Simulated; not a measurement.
Dispersion coefficients C6 (hartree bohr^6) between ground-configuration atoms and ions, from the Casimir-Polder integral (3/pi) of alpha_A(iw) alpha_B(iw). Method: scalar-relativistic Kohn-Sham, LB94 model potential, spin-polarised, spherical densities, finite nucleus; open shells are filled with parallel spins first (spin-orbit coupling, left out, can overturn this in heavy ions); Fermi nuclear charge, rms radius of each element as measured or else 0.836 A^(1/3) + 0.57 fm; computed with a radial shooting solver on a logarithmic mesh with Libxc functionals. Response by self-consistent Sternheimer equations with the Hartree and adiabatic LDA kernel, the relativistic mass of each level held fixed and spin-orbit coupling left out. For heavy and open-shell atoms this level of theory can miss by tens of per cent.

\begin{tabular}{lrrrrrr}
C6 & Pb & Ar+ & S & Bk2+ & Nd+ & Sr+ \\ \hline
Pb & 572.8 &  &  &  &  &  \\
Ar+ & 123.5 & 32.07 &  &  &  &  \\
S & 274.3 & 63.53 & 136.4 &  &  &  \\
Bk2+ & 191.1 & 50.39 & 97.26 & 81.64 &  &  \\
Nd+ & 575.7 & 115.9 & 266.2 & 180.0 & 600.6 &  \\
Sr+ & 529.3 & 103.3 & 241.9 & 159.7 & 558.7 & 521.9 \\
\end{tabular}

Static polarisabilities (bohr^3): Pb ([Hg] 6p2) 52.90, Ar+ ([Ne] 3s2 3p5) 7.074, S ([Ne] 3s2 3p4) 19.94, Bk2+ ([Rn] 5f9) 11.28, Nd+ ([Xe] 4f4 6s1) 68.87, Sr+ ([Kr] 5s1) 67.65. The combination rule 2 Ca Cb / ((alpha_b/alpha_a) Ca + (alpha_a/alpha_b) Cb) gives 270.5 for Pb-S, against 274.3 from the integral.

Time and hardware: 6 timed runs behind this took 0.54 to 2.4 s of wall time each (median 1.4 s), on one thread (processor not recorded).
